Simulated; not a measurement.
Species: neutral zirconium. Configuration: [Kr] 4d3 5s1 (not the ground configuration). All-electron calculation, scalar-relativistic Kohn-Sham, PBEsol, spin-unpolarised, spherical densities, point nucleus. Program: a radial shooting solver on a logarithmic mesh with Libxc functionals.

X-ray form factor f0, the Fourier transform of the density (f0(0) = 40):

sin(theta)/lambda (1/angstrom),f0 (electrons)
0.05,38.939
0.1,36.556
0.15,33.938
0.2,31.458
0.25,29.164
0.3,27.075
0.4,23.573
0.5,20.870
0.6,18.677
0.8,14.985
1,11.883
1.25,9.018
1.5,7.248
2,5.552

Run time: the calculation behind this needed 0.12 s on one thread (processor not recorded).
